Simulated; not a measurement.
Reactions of CH$_{7}$AlO$_{2}$Si (`[CH3][Al]([OH])[O][SiH3]`).

Computed with an electronic-structure code on PBE0-D4/def2-TZVP structures; ΔE is electronic, products minus reactants. CCSD(T)/CBS adds triple-zeta CCSD(T) − MP2 to the extrapolated MP2 energy (def2 sets, frozen cores). This one scheme is used for every species. Elements past krypton have def2 core potentials. For Ge, In outer-core shells are correlated without core-valence functions, which leaves a few kJ/mol of doubt a bond. Scalar relativity is left out up to krypton. One conformer a species, not always the lowest.

(1) Order these by ΔE at CCSD(T)/CBS, lowest first. (Estimate.)
A. `[CH3][Al]([OH])[O][SiH3]` + `O[CH2][In]([F])[F]` → `[OH][Al]([OH])[O][SiH3]` + `C[CH2][In]([F])[F]`
B. `[CH3][Al]([OH])[O][SiH3]` + SiH₄ → `[CH3][Al]([SiH3])[O][SiH3]` + H₂O
C. `[CH3][Al]([OH])[O][SiH3]` + H₂ → `[CH3][AlH][OH]` + `O[SiH3]`
D. `[CH3][Al]([OH])[O][SiH3]` → `[CH3][AlH][O][SiH2]O`
E. `[CH3][Al]([OH])[O][SiH3]` + CH₃OH → `C[O][Al]([OH])[O][SiH3]` + CH₄
F. `[CH3][Al]([OH])[O][SiH3]` + `F[SiH](Cl)[GeH3]` → `[OH][Al]([Cl])[O][SiH3]` + `C[SiH](F)[GeH3]`
G. `[CH3][Al]([OH])[O][SiH3]` + `CCC(=N)N` → `[CH3][Al]([OH])[C](=N)N` + `CCO[SiH3]`
H. `[CH3][Al]([OH])[O][SiH3]` + `N[SiH2]CF` → `N[SiH2]C(F)[SiH3]` + `[CH3][Al]([OH])[OH]`

Largest T1 diagnostic: 0.016, for `O[CH2][In]([F])[F]`.

Answers

(1) A (-47.2 kcal/mol), E (-30.9 kcal/mol), F (-13.5 kcal/mol), D (+7.8 kcal/mol), H (+28.9 kcal/mol), B (+32.6 kcal/mol), C (+35.8 kcal/mol), G (+54.4 kcal/mol).

Wall-clock times of runs on species here (2 to 14 atoms): PBE0-D4/def2-TZVP relaxation (23 runs), 0.15 s to 3.7 min each on 2 to 4 threads, plus one NVIDIA H100 GPU for 3 of the runs; PBE0-D4/def2-TZVP vibrational analysis (20 runs), 0.15 s to 4.2 min each on 2 to 4 threads, plus one NVIDIA H100 GPU for 2 of the runs. They ran on various AMD EPYC, Arm Neoverse and Intel Xeon processors (where recorded). Some hosts and some GPUs were shared, so the times are rough. The program was a development build.
